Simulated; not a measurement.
Polarisability of the francium ion Fr4+, [Hg] 6p3, at imaginary frequency. Calculated with a radial shooting solver on a logarithmic mesh with Libxc functionals: non-relativistic Kohn-Sham, LDA (Slater exchange, VWN5 correlation), spin-polarised, spherical densities, point nucleus; open shells are filled with parallel spins first (spin-orbit coupling, left out, can overturn this in heavy ions); relativity is left out, which matters for an element this heavy. Response by self-consistent Sternheimer equations with the Hartree and adiabatic LDA kernel.

w (hartree),alpha1(iw) (bohr^3)
0.00266,9.751
0.0143,9.747
0.0360,9.728
0.0697,9.665
0.118,9.510
0.186,9.183
0.280,8.575
0.413,7.581
0.605,6.192
0.892,4.582
1.35,3.068
2.12,1.869
3.59,0.9885
6.94,0.3921
17.5,0.09630

Static values: alpha1 = 9.751 bohr^3 (1.445 angstrom^3; uncoupled 17.55). C6 = 63.08, triple-dipole C9 = 427.4 atomic units. One-pole (London) frequency 4 C6 / (3 alpha1^2) = 0.885 hartree, against 1.752 for minus the highest occupied eigenvalue. The dipole shielding factor is 0.954, as the force sum rule N/Z = 0.954 demands.

Time and hardware: the run behind this took 1.8 s on one thread (processor not recorded).
